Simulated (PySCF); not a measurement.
Ligands exchanged one at a time, Al CH3-OH. All species are isolated molecules in the gas phase. One relaxed conformer stands for each flexible species; it need not be the lowest. Strings in code marks are SMILES.

Computed with PBE-D3(BJ)/def2-TZVP // r2SCAN-D4/def2-TZVP (PySCF). Excitations are Tamm–Dancoff values on a coarser integration grid. The basis has no diffuse functions, so Rydberg states are missing or too high.

```csv
species,T1 excitation (TDA) (eV),HOMO–LUMO gap (eV)
0 of 3 CH3 replaced by OH (`[CH3][Al]([CH3])[CH3]`),4.93,5.14
1 of 3 CH3 replaced by OH (`[CH3][Al]([CH3])[OH]` (C–Al–O–H torsion 2°)),5.42,5.63
"2 of 3 CH3 replaced by OH (`[CH3][Al]([OH])[OH]` (O–Al–O–H torsion -1°, O–Al–O–H torsion 1°))",6.05,6.21
3 of 3 CH3 replaced by OH (`[OH][Al]([OH])[OH]`),5.81,5.98
```
